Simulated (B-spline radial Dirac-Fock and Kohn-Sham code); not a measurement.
# Binding energies of Be⁺

System: beryllium as Be⁺, configuration [He] 2p1 (not the ground configuration); nuclear rms radius 2.519 fm (A = 9).

Level of theory: Dirac-Fock ΔSCF + Breit + QED; an atomic code on a B-spline grid. No correlation. Energies are counted from the vacuum level.

All terms are in eV, carry their sign (relaxation lowers the binding energy) and add up to the binding energy; ⟨r⟩ is the mean radius of the orbital in the initial state.

```
 subshell  −ε (Koopmans)  relaxation  Gaunt  retardation   QED  binding energy  ⟨r⟩ (bohr)
   K (1s)          140.1       -4.57  -0.02         0.00  0.00           135.5       0.416
L2,3 (2p)          14.14        0.00   0.00         0.00  0.00           14.14       2.370
```

Values without a named source are computed, but for edge energies of neutral atoms, which are taken from tables.
